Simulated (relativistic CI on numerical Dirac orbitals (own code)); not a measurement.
Rf XXVI: q coefficients and field-shift factors

These numbers are calculated, not measured: Dirac-Coulomb-Breit CI, KLI orbitals optimised for each configuration, derivatives by finite differences, unscaled Slater integrals, QED left out (own radial code, finite nucleus).

CI space (outside the closed core [Kr] 4d10 4f14 5s2): 5p6.5d10.5f, 5p6.5d10.6p, 5p6.5d9.5f2, 5p6.5d9.6s2, 5p6.5d10.6d, 5p6.5d9.5f.6s, 5p6.5d9.6s.6p, 5p5.5d10.5f2. Levels of other configurations are missing.

With x = (α/α₀)² − 1 an excitation energy changes as ω = ω₀ + qx; K = 2q/ω₀ is the relative enhancement. Terms are leading LS components, so labels can repeat. The field-shift factor is F = δν/δ⟨r²⟩ for the transition from the lowest level.

Lowest level 5p6.5d10.5f 2F°_5/2.

```csv
Level,ω₀ (cm⁻¹),q (cm⁻¹),F (GHz/fm²)
5p6.5d10.5f 2F°_7/2,38952,32730,14.9
5p6.5d10.6p 2P°_1/2,307827,-811800,850
5p6.5d10.6p 2P°_3/2,706182,-180900,147
5p6.5d10.6d 2D_3/2,1200861,-153300,145
5p6.5d10.6d 2D_5/2,1268298,-107000,281
5p6.5d9.5f.6s 4P°_1/2,1270209,-920900,4670
5p6.5d9.5f2 4F_3/2,1283190,-6180,140
5p6.5d9.5f2 4F_5/2,1284214,-11040,145
5p6.5d9.5f.6s 4P°_3/2,1286148,-916100,4670
5p6.5d9.5f2 4G_7/2,1297767,-7503,140
5p6.5d9.5f.6s 2P°_1/2,1299326,-907000,4600
5p6.5d9.5f.6s 4D°_5/2,1311381,-917500,4680
5p6.5d9.5f2 2K_13/2,1312792,-12350,140
```

At this charge transitions that keep the count of f electrons are usually good to a few per cent. Terms inside the open d or f shell come out 10 to 20 % too wide with unscaled integrals. Levels that differ in their count of f electrons can be misplaced by several ten thousand cm⁻¹, since the correlation energy of f electrons is missing or only estimated; rates across such gaps can be off by orders of magnitude.

(1) Which transition from the lowest level has the largest |K|?

Results:

(1) 5p6.5d10.6p 2P°_1/2 at 307827 cm⁻¹, K = -5.27.
